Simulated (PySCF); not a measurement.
A PySCF script (with the pyscf-properties extension) for the NMR shieldings of `C=[CH][AlH2-][O+](C)C`, C4H11AlO, on a GFN2-xTB geometry:

```python
import basis_set_exchange as bse
import numpy as np
from pyscf import gto, dft
from pyscf.prop import nmr

atoms = """
C     2.890027   -0.465678    0.070165
C     2.013791    0.217600   -0.669455
Al    0.549570    1.208923    0.270003
O    -0.944783    0.043983    0.005984
C    -1.038974   -1.223962   -0.601023
C    -2.156750    0.512851    0.552397
H     3.769910   -0.962285   -0.324856
H     2.751964   -0.558973    1.140366
H     2.249608    0.269645   -1.738197
H     0.531164    1.183805    1.844717
H    -0.111676    2.484613   -0.374570
H    -1.748085   -1.203452   -1.433728
H    -1.352696   -1.979033    0.125602
H    -0.042488   -1.462760   -0.969429
H    -2.527624   -0.170456    1.321460
H    -1.927915    1.480800    0.999317
H    -2.912040    0.636410   -0.228663
"""
names = dict.fromkeys(["C", "Al", "O", "H"], "pcSseg-1")
basis = {el: gto.basis.parse(bse.get_basis(n, elements=[el], fmt="nwchem")) for el, n in names.items()}
mol = gto.M(atom=atoms, basis=basis, charge=0, verbose=0)
mf = dft.RKS(mol, xc="PBE0")
mf.grids.level = 2
mf.grids.alignment = dft.numint.BLKSIZE   # the property module wants whole blocks of grid points
mf.conv_tol = 1e-9
mf.kernel()

calc = nmr.RKS(mf)   # GIAO
C = mf.mo_coeff
Co = C[:, mf.mo_occ > 0]
resp = mf.gen_response(singlet=True, hermi=2)
def vind(x):   # induced exchange potential for any number of trial vectors
    d = np.einsum("pi,xij,qj->xpq", C, 2 * x.reshape(-1, C.shape[1], Co.shape[1]), Co, optimize=True)
    return np.einsum("xpq,pi,qj->xij", resp(d - d.transpose(0, 2, 1)), C, Co, optimize=True).ravel()
mo1, _ = nmr.rhf.solve_mo1(calc, with_cphf=vind)
sigma = calc.kernel(mo1)
for i, s in enumerate(sigma):   # ppm
    print("%2d %-2s %9.2f" % (i, mol.atom_pure_symbol(i), np.trace(s) / 3))
```

Q: What are the results?

A: 
```
 0 C      36.49
 1 C      29.45
 2 Al    408.01
 3 O     342.99
 4 C     125.76
 5 C     124.65
 6 H      24.85
 7 H      25.27
 8 H      24.62
 9 H      27.49
10 H      27.40
11 H      28.40
12 H      28.45
13 H      27.16
14 H      28.37
15 H      27.11
16 H      28.30
```

These numbers come from an equivalent density-fitted implementation of the same equations, which agrees with the script to about 0.01 ppm for H and up to a few tenths of a ppm for heavy atoms, so last digits may differ.

Size and cost of the density-fitted run: 164 basis functions, 20 s wall time on 1 thread of an Arm Neoverse V2, shared host; peak memory 0.75 GiB.
